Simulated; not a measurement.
Tuning the range parameter of LC-ωPBE so that −HOMO meets the ionisation energy; basis def2-SVP. System: Co(C5H4Br)(CO)2 (C₇H₄BrCoO₂). Charge 0, multiplicity 1. Geometry: r2SCAN-D4/def2-SVP. The ionised state is a doublet.

Geometry of the singlet:

| atom | x (Å) | y (Å) | z (Å) |
| --- | --- | --- | --- |
| Co1 | 0.493 | 0.163 | -0.493 |
| C2 | -0.309 | 0.491 | 1.377 |
| Br3 | 0.258 | 1.712 | 2.688 |
| C4 | -1.324 | 0.755 | 0.398 |
| C5 | -1.480 | -0.447 | -0.336 |
| C6 | -0.598 | -1.453 | 0.222 |
| C7 | 0.117 | -0.880 | 1.299 |
| H8 | -1.845 | 1.700 | 0.254 |
| H9 | -2.153 | -0.596 | -1.181 |
| H10 | -0.500 | -2.478 | -0.137 |
| H11 | 0.855 | -1.356 | 1.943 |
| C12 | 1.802 | 1.284 | -0.405 |
| O13 | 2.673 | 2.037 | -0.335 |
| C14 | 0.877 | -0.309 | -2.106 |
| O15 | 1.135 | -0.624 | -3.187 |

The restricted singlet is unstable towards broken spin symmetry in Hartree–Fock (as tested in another run); at LC-ωPBE (ω = 0.10 bohr⁻¹)/def2-SVP, LC-ωPBE (ω = 0.15 bohr⁻¹)/def2-SVP, LC-ωPBE (ω = 0.20 bohr⁻¹)/def2-SVP, LC-ωPBE (ω = 0.30 bohr⁻¹)/def2-SVP this wasn't settled.

```tsv
ω (1/bohr)	HOMO (eV)	LUMO (eV)	vertical IE (eV)	HOMO + IE (eV)
0.1	-6.52	-1.12	7.74	1.22
0.15	-7.10	-0.57	7.76	0.66
0.3	-8.24	0.58	7.81	-0.42
```

**Question.** Estimate the row for 0.2 bohr⁻¹.

**Answer.** 
| ω (1/bohr) | HOMO (eV) | LUMO (eV) | vertical IE (eV) | HOMO + IE (eV) |
| --- | --- | --- | --- | --- |
| 0.2 | -7.56 | -0.11 | 7.78 | 0.22 |

**Question.** Where does the tuning condition hold?

**Answer.** Near ω = 0.23 bohr⁻¹, by linear interpolation.

Run times: 8 timed runs behind this (inputs of 15 atoms) needed 8 to 49 s of wall time each (median 24 s), on 2 threads of AMD EPYC 7R13. Launch command: `dft run in.yaml --threads 2 --pin off --events-out ev --progress --plain --max-ram 32768MiB --backend cpu`. The hosts were shared, so the times are rough. The program was a development build.
